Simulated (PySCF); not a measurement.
Ground-state electric properties of a mixed set of molecules.

All values: CAM-B3LYP/def2-SVPD (PySCF) at GFN2-xTB geometries, gas phase, one conformer each. Core orbitals are frozen in the response; Δα² is half the sum of the squared differences of the principal polarisabilities.

Problem. Rank by polarisability anisotropy Δα, highest first.
A. `[CH2:1]=[CH:2][c:3]1[p:4][cH:5][cH:6][s:7]1` with C1–C2–C3–P4 180°
B. `[CH2:1]=[CH:2][c:3]1[n:4][n:5][c:6]([CH3:7])[o:8]1` with C1–C2–C3–N4 180°
C. `C=CC#CC#CCCl`
D. `[CH3:1][CH2:2][SiH2:3][NH:4][SiH2:5][PH2:6]` with C1–C2–Si3–N4 54°, C2–Si3–N4–Si5 -72°, Si3–N4–Si5–P6 -13°, N4–Si5–P6–H 127° and -141°
E. `[CH3:1][CH2:2][Si@H:3]([PH2:4])[NH:5][SiH3:6]` with C1–C2–Si3–P4 176°, C2–Si3–P4–H 64° and 156°, C2–Si3–N5–Si6 159°

Solution. C (21.67 Å³), A (10.90 Å³), B (7.85 Å³), E (3.73 Å³), D (2.50 Å³).

Problem. Rank by HOMO–LUMO gap, highest first.
A. `C(C#CC=C)#CCCl`
B. `C[SiH2][SiH2]F`
C. `C=CC1=NN=C(C)O1`
D. `FC[SiH2][SiH3]`
E. `C=Cc1pccs1`
F. `CC[SiH2]N[SiH2]P`

Solution. D (10.55 eV), B (9.84 eV), F (9.31 eV), C (8.02 eV), A (7.42 eV), E (6.57 eV).

Problem. Rank by dipole moment, highest first.
A. `[CH3:1][CH2:2][Si@H:3]([PH2:4])[NH:5][SiH3:6]` with C1–C2–Si3–P4 176°, C2–Si3–P4–H 64° and 156°, C2–Si3–N5–Si6 159°
B. `C(Cl)C#CC#CC=C`
C. `[CH2:1]=[CH:2][c:3]1[n:4][n:5][c:6]([CH3:7])[o:8]1` with C1–C2–C3–N4 180°
D. `[CH2:1]=[CH:2][c:3]1[p:4][cH:5][cH:6][s:7]1` with C1–C2–C3–P4 180°
E. `c1(pcc(C#N)cp1)F`

Solution. C (3.66 D), B (2.28 D), E (1.70 D), A (1.45 D), D (1.08 D).

All values together:

```csv
SMILES,formula,μ (D),HOMO (eV),LUMO (eV),α (Å³),Δα (Å³),electrons,α per electron (Å³)
CC[Si@H](P)N[SiH3],C2H12NPSi2,1.45,-8.37,0.83,16.41,3.73,74,0.222
FC[SiH2][SiH3],CH7FSi2,1.58,-9.79,0.77,10.57,2.61,50,0.211
C=CC#CC#CCCl,C7H5Cl,2.28,-8.04,-0.62,17.38,21.67,64,0.272
C=Cc1nnc(C)o1,C5H6N2O,3.66,-8.46,-0.44,11.50,7.85,58,0.198
C=Cc1pccs1,C5H5PS,1.08,-7.56,-0.99,15.53,10.90,66,0.235
C[SiH2][SiH2]F,CH7FSi2,2.38,-9.75,0.09,10.03,2.30,50,0.201
CC[SiH2]N[SiH2]P,C2H12NPSi2,0.97,-8.44,0.87,16.16,2.50,74,0.218
N#Cc1cpc(F)pc1,C5H2FNP2,1.70,-9.23,-1.92,16.46,10.93,78,0.211
```

Conformers: `[CH3:1][CH2:2][Si@H:3]([PH2:4])[NH:5][SiH3:6]` with C1–C2–Si3–P4 176°, C2–Si3–P4–H 64° and 156°, C2–Si3–N5–Si6 159°; `[F:1][CH2:2][SiH2:3][SiH3:4]` with F1–C2–Si3–Si4 -55°; `[CH2:1]=[CH:2][c:3]1[n:4][n:5][c:6]([CH3:7])[o:8]1` with C1–C2–C3–N4 180°; `[CH2:1]=[CH:2][c:3]1[p:4][cH:5][cH:6][s:7]1` with C1–C2–C3–P4 180°; `[CH3:1][SiH2:2][SiH2:3][F:4]` with C1–Si2–Si3–F4 159°; `[CH3:1][CH2:2][SiH2:3][NH:4][SiH2:5][PH2:6]` with C1–C2–Si3–N4 54°, C2–Si3–N4–Si5 -72°, Si3–N4–Si5–P6 -13°, N4–Si5–P6–H 127° and -141°.

Problem. How closely does the mean polarisability follow the number of electrons in this set?

Solution. The correlation coefficient is 0.88; α per electron runs from 0.198 to 0.272 Å³.

Time and hardware: 8 timed runs behind this (TDDFT CAM-B3LYP/def2-SVPD; inputs of 11 to 18 atoms) took 13 to 83 s of wall time each (median 58 s), on one thread of Arm Neoverse V1 or Arm Neoverse V2 (where recorded). Some hosts were shared, so the times are rough.
